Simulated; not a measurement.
`C#C[SiH](F)F` + `C=C=N` → `C=C=N[SiH](F)F` + `C#C` at 700 K and 1 bar (ligand exchange at the Si–C bond).

Calculated with an electronic-structure code (gas phase, PBE0-D4/def2-TZVP geometries, no zero-point term in ΔE). CCSD(T)/CBS adds triple-zeta CCSD(T) − MP2 to the extrapolated MP2 energy (def2 sets, frozen cores). This one scheme is used for every species. One conformer a species, not always the lowest.

```csv
species,CCSD(T)/CBS energy (Eh),H − E (kJ/mol),S (J/(mol·K))
`C#C[SiH](F)F`,-566.05448,151.4,409.5
`C=C=N`,-132.55079,156.4,309.8
`C=C=N[SiH](F)F`,-621.39174,207.0,466.9
`C#C`,-77.22717,102.1,244.4
```

H − E and S are ideal-gas, rigid-rotor, harmonic terms from PBE0-D4/def2-TZVP, for one conformer and one mirror image of each species. 1 Eh = 2625.50 kJ/mol, R = 8.31446 J/(mol·K).

Problem. By hand: ΔE, ΔH, ΔS and ΔG.

Solution. ΔE = (-621.39174) + (-77.22717) − (-566.05448) − (-132.55079) = -0.01364 Eh = -35.8 kJ/mol. Δ(H − E) = 207.0 + 102.1 − 151.4 − 156.4 = 1.3, so ΔH = -34.5 kJ/mol. ΔS = 466.9 + 244.4 − 409.5 − 309.8 = -8.0 J/(mol·K). ΔG = -34.5 − 700 × (-8.0)/1000 = -28.9 kJ/mol.

Problem. By hand: the equilibrium constant, and the temperature at which ΔG would vanish if ΔH and ΔS stayed fixed.

Solution. log₁₀ K = −ΔG/(RT ln 10) = 2.2. ΔG = 0 at ΔH/ΔS = 4312 K, far beyond where these terms or the molecules hold.

The number of gas molecules stays the same, so ΔS is small and ΔH decides. A doubt of 5 kJ/mol in ΔE shifts log₁₀ K by 0.4 here. Other conformers and mirror images would add mixing entropy, several J/(mol·K) or more a flexible species. Modes under 60 cm⁻¹, often nearly free rotors, make the harmonic entropy too high. These are equilibria of isolated gas molecules and say nothing of rates. Largest T1 diagnostic: 0.015 (customary marks: 0.02 for closed shells, 0.045 for open ones).

Wall times of runs on species here (4 to 9 atoms): PBE0-D4/def2-TZVP relaxation (4 runs), 2.4 to 43 s each; PBE0-D4/def2-TZVP vibrational analysis (4 runs), 6 to 80 s each. They ran on 2 to 4 threads of Arm Neoverse V1 or Arm Neoverse V2 (where recorded). Some hosts were shared, and the program was a development build.
